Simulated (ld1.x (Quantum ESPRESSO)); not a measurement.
# Building the ultrasoft potential for lanthanum (PW91, fully relativistic).

lanthanum, ultrasoft, made with ld1.x (Quantum ESPRESSO) 7.5 (PW91, fully relativistic). Core [Kr] 4d10 5s2, reference 4f0 5p6 5d1 6s1.5 6p0 (charge +0.5). Waves: 6s (bound): rcut 3.35, rcutus 4.00 bohr; 6s channel at 1.4 Ry: rcut 3.35, rcutus 4.00 bohr; 5p (bound): rcut 3.00, rcutus 3.55 bohr; 6p (bound, empty): rcut 3.00, rcutus 3.55 bohr; 5d (bound): rcut 0.70, rcutus 0.80 bohr; 5d channel at 1.05 Ry: rcut 0.70, rcutus 0.80 bohr; 4f (bound, empty): rcut 1.45, rcutus 1.95 bohr; 4f channel at 0.55 Ry: rcut 1.45, rcutus 1.95 bohr. Local part: all-electron potential smoothed inside 0.65 bohr (lloc = -2). Core correction: none. Augmentation charge: built from norm-conserving waves at rcut, not smoothed further.

Open shells are filled in proportion to 2j + 1 (rel_dist='average').

All-electron outer shells of the reference configuration (PW91, scalar-relativistic, ld1.x):

| shell | level (eV) | outermost node (bohr) | outermost maximum (bohr) |
| --- | --- | --- | --- |
| 4d | -106.70 | 0.32 | 0.68 |
| 5s | -41.76 | 0.77 | 1.41 |
| 5p | -25.21 | 0.83 | 1.58 |
| 4f | -7.20 | – | 0.75 |
| 6s | -5.99 | 1.86 | 3.69 |
| 5d | -5.73 | 0.95 | 2.21 |
| 6p | -3.34 | 2.19 | 4.69 |

Question: Is a potential produced?

Answer: No. ld1.x (Quantum ESPRESSO) 7.5 stopped with "compute_chi: chi too large beyond r_c": the function χ = (ε − T − V_loc)φ does not vanish beyond the cutoff radius. The 5d radius of 0.70 bohr lies inside the outermost node of the all-electron wave at 0.95 bohr.

Timing: the calculation behind this lasted 0.23 s of wall time on one thread (processor not recorded).
